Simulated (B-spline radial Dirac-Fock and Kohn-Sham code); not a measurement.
**Photoemission from Es at 7700 eV, detector at θ = 54.7°, φ = 180°**

System: neutral einsteinium in the configuration 1s2 2s2 2p6 3s2 3p6 3d10 4s2 4p6 4d10 4f14 5s2 5p6 5d10 5f11 6s2 6p6 7s2. The computed values come from an atomic code on a B-spline grid: Dirac-Hartree-Slater photoionisation with a Latter tail; cross sections with all multipoles, angular parameters from the dipole term and its interference with E2. Thresholds are orbital energies of the model. For linearly polarised light dσ/dΩ = σ/(4π) [1 + β P₂(cos θ) + (δ + γ cos²θ) sin θ cos φ], with θ from the polarisation vector and φ the angle between the beam and the projection of the electron momentum on the plane normal to the polarisation. The dipole factor is 1 + βP₂ and the non-dipole term is the rest of the bracket. Open shells are filled statistically over j.

Input of the calculation (task.json; shells as n, l, electrons):

```json
{"items": [{
  "Z": 99,
  "q": 0,
  "cfg": [[1, 0, 2], [2, 0, 2], [2, 1, 6], [3, 0, 2], [3, 1, 6], [3, 2, 10], [4, 0, 2], [4, 1, 6], [4, 2, 10], [4, 3, 14], [5, 0, 2], [5, 1, 6], [5, 2, 10], [5, 3, 11], [6, 0, 2], [6, 1, 6], [7, 0, 2]],
  "A": 252,
  "rrms": 5.8505,
  "do": "xps",
  "hv": [55.9, 80, 145.0, 150, 298.0, 312.0, 400, 444.0, 796.0, 811.0, 910.0, 942.0, 1130.0, 1200.0, 1253.6, 1410.0, 1486.9, 1550.0, 2000, 2630.0, 2840.0, 4640.0, 5410.0, 6000, 7700.0, 8480.0, 9251.7, 9680.0, 11500.0]
}]}
```

Command: `python xray2_run.py task.json out`

| subshell | threshold (eV) | σ (kb) | β | γ | δ | dipole factor | non-dipole term | dσ/dΩ (kb/sr) |
| --- | --- | --- | --- | --- | --- | --- | --- | --- |
| 3s | 6953.4 | 7.82 | 1.60 | 1.82 | 0.003 | 1.001 | -0.500 | 0.312 |
| 3p1/2 | 6565.5 | 11.9 | 1.21 | 0.72 | 0.090 | 1.001 | -0.268 | 0.692 |
| 3p3/2 | 5246.7 | 29.7 | 1.39 | 0.02 | 0.019 | 1.001 | -0.021 | 2.32 |
| 3d3/2 | 4625.0 | 34.8 | 1.16 | -0.02 | 0.091 | 1.001 | -0.068 | 2.59 |
| 3d5/2 | 4368.5 | 44.8 | 1.22 | 0.17 | 0.082 | 1.001 | -0.113 | 3.17 |
| 4s | 1856.5 | 2.86 | 1.70 | 0.38 | -0.008 | 1.001 | -0.098 | 0.206 |
| 4p1/2 | 1674.0 | 3.83 | 1.68 | 0.02 | -0.016 | 1.001 | +0.006 | 0.307 |
| 4p3/2 | 1315.6 | 8.12 | 1.70 | -0.04 | 0.016 | 1.001 | -0.002 | 0.646 |
| 4d3/2 | 1023.6 | 7.04 | 1.42 | 0.51 | 0.087 | 1.001 | -0.210 | 0.443 |
| 4d5/2 | 959.2 | 9.09 | 1.33 | 0.64 | 0.082 | 1.001 | -0.243 | 0.548 |
| 4f5/2 | 573.1 | 2.19 | 0.97 | 1.25 | 0.270 | 1.001 | -0.562 | 0.0765 |
| 4f7/2 | 555.1 | 2.63 | 0.93 | 1.28 | 0.277 | 1.001 | -0.575 | 0.0892 |
| 5s | 428.4 | 0.838 | 1.72 | 0.22 | -0.009 | 1.002 | -0.052 | 0.0633 |
| 5p1/2 | 352.6 | 1.04 | 1.72 | 0.01 | -0.015 | 1.002 | +0.009 | 0.0835 |
| 5p3/2 | 259.9 | 2.08 | 1.74 | 0.00 | 0.018 | 1.002 | -0.014 | 0.163 |
| 5d3/2 | 147.6 | 1.48 | 1.46 | 0.60 | 0.083 | 1.001 | -0.231 | 0.0908 |
| 5d5/2 | 133.8 | 1.88 | 1.34 | 0.72 | 0.080 | 1.001 | -0.262 | 0.111 |
| 5f5/2 | 10.83 | 0.210 | 0.97 | 1.27 | 0.262 | 1.001 | -0.560 | 0.00738 |
| 5f7/2 | 8.85 | 0.245 | 0.92 | 1.30 | 0.269 | 1.001 | -0.573 | 0.00832 |
| 6s | 62.30 | 0.172 | 1.73 | 0.18 | -0.009 | 1.002 | -0.042 | 0.0131 |
| 6p1/2 | 39.46 | 0.178 | 1.72 | 0.02 | -0.015 | 1.002 | +0.008 | 0.0143 |
| 6p3/2 | 24.83 | 0.302 | 1.74 | 0.01 | 0.018 | 1.002 | -0.017 | 0.0236 |
| 7s | 5.56 | 0.0131 | 1.73 | 0.18 | -0.009 | 1.002 | -0.041 | 0.00100 |
